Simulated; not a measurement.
Tl V, configuration [Xe] 4f14 5d9.

Method: Dirac Kohn-Sham, AM05, spin-unpolarised, spherical densities, finite nucleus; open shells fill j = l - 1/2 first; Fermi nuclear charge, rms radius 5.4759 fm; computed with a radial shooting solver on a logarithmic mesh with Libxc functionals.

Energy parts (eV):
part                       energy
total                  -551548.65
kinetic                 638397.58
electron-nucleus      -1389897.41
Hartree                 210013.23
exchange-correlation    -10062.05

Orbitals (lengths in bohr, moments of r in powers of bohr; r(max) is where P^2 peaks):
| orbital | occ. | eigenvalue (eV) | r(max) | small-component weight |
|---|---|---|---|---|
| 1s1/2 | 2 | -85416.25 | 0.01004 | 9.50e-02 |
| 2s1/2 | 2 | -15236.43 | 0.05840 | 2.19e-02 |
| 2p1/2 | 2 | -14635.74 | 0.04280 | 2.20e-02 |
| 2p3/2 | 4 | -12572.84 | 0.05041 | 1.94e-02 |
| 3s1/2 | 2 | -3671.365 | 0.1643 | 7.34e-03 |
| 3p1/2 | 2 | -3398.837 | 0.1531 | 7.29e-03 |
| 3p3/2 | 4 | -2940.298 | 0.1685 | 6.54e-03 |
| 3d3/2 | 4 | -2487.569 | 0.1309 | 6.44e-03 |
| 3d5/2 | 6 | -2389.546 | 0.1351 | 6.23e-03 |
| 4s1/2 | 2 | -854.5479 | 0.3696 | 2.52e-03 |
| 4p1/2 | 2 | -736.9501 | 0.3672 | 2.43e-03 |
| 4p3/2 | 4 | -625.2395 | 0.3987 | 2.13e-03 |
| 4d3/2 | 4 | -432.5603 | 0.3903 | 1.93e-03 |
| 4d5/2 | 6 | -411.7054 | 0.3999 | 1.86e-03 |
| 5s1/2 | 2 | -176.4641 | 0.8081 | 6.68e-04 |
| 4f5/2 | 6 | -162.6746 | 0.3552 | 1.49e-03 |
| 4f7/2 | 8 | -158.0669 | 0.3598 | 1.46e-03 |
| 5p1/2 | 2 | -136.7001 | 0.8485 | 5.84e-04 |
| 5p3/2 | 4 | -116.0801 | 0.9262 | 4.94e-04 |
| 5d3/2 | 4 | -60.8713 | 1.082 | 3.19e-04 |
| 5d5/2 | 5 | -58.3889 | 1.114 | 3.01e-04 |

The highest occupied level is 5d5/2 at -58.389 eV. The density falls to 0.001 e/bohr^3 at r = 3.03 bohr.

The calculation behind this needed 0.15 s on one thread (processor not recorded).
